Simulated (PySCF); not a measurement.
**Nuclear quadrupole coupling in `C=Cc1ccccn1`**

Species: C₇H₇N.
Z-matrix (Å and degrees, PBE0-D3(BJ)/def2-SVP geometry), rows numbered from 1:
```
C 
C   1  1.3368
C   2  1.4704  1  123.82
C   3  1.4032  2  120.17  1  -179.84
C   4  1.3911  3  119.20  2   179.94
C   5  1.3915  4  118.73  3     0.03
C   6  1.3976  5  117.91  4    -0.00
N   7  1.3239  6  123.70  5    -0.01
H   1  1.0933  2  119.99  3    -0.01
H   1  1.0921  2  121.38  3   179.97
H   2  1.0950  1  120.26  3  -179.96
H   4  1.0924  3  119.88  2    -0.01
H   5  1.0929  4  120.48  3  -179.97
H   6  1.0918  5  121.58  4   179.99
H   7  1.0968  6  119.95  5   179.99
```

Field gradients from the PBE0/pcSseg-1 density (PySCF, non-relativistic), principal values in atomic units, ordered |Vxx| ≤ |Vyy| ≤ |Vzz|:

```tsv
atom	Vxx	Vyy	Vzz
N8	0.3875	0.7178	-1.1053
```

**Question.** Find the asymmetry η = (Vxx − Vyy)/Vzz and the couplings χ = eQV/h (234.96 MHz × Q in barn × V in au), with Q(14N) = 0.02044 b.

**Answer.** 
| atom | environment | nucleus | η | χzz (MHz) | χxx (MHz) | χyy (MHz) |
| --- | --- | --- | --- | --- | --- | --- |
| N8 | pyridine-type nitrogen | 14N | 0.30 | -5.31 | 1.86 | 3.45 |

**Question.** What is Vzz at N8 in SI units (1 au = 9.71736 × 10²¹ V/m²)?

**Answer.** -1.1053 au = -10.741 × 10²¹ V/m².

**Question.** What couplings would deuterons (Q(2H) = 0.00286 b) have in place of the hydrogens, at this geometry?

**Answer.** 
| atom | bonded to | bond length (Å) | Vzz (au) | η | χzz (kHz) |
| --- | --- | --- | --- | --- | --- |
| H9 | C1 | 1.093 | 0.3006 | 0.02 | 202 |
| H10 | C1 | 1.092 | 0.3081 | 0.04 | 207 |
| H11 | C2 | 1.095 | 0.2996 | 0.08 | 201 |
| H12 | C4 | 1.092 | 0.3034 | 0.08 | 204 |
| H13 | C5 | 1.093 | 0.3019 | 0.05 | 203 |
| H14 | C6 | 1.092 | 0.3053 | 0.07 | 205 |
| H15 | C7 | 1.097 | 0.2924 | 0.06 | 197 |

Geometry: PBE0-D3(BJ)/def2-SVP, one conformer, isolated molecule. The basis is small and wasn't made for field gradients, so the couplings can be 20 % off.

These values come from a run that also computed NMR shieldings. Time: 20 s wall. Hardware: an Arm Neoverse V1 with one thread, shared host.
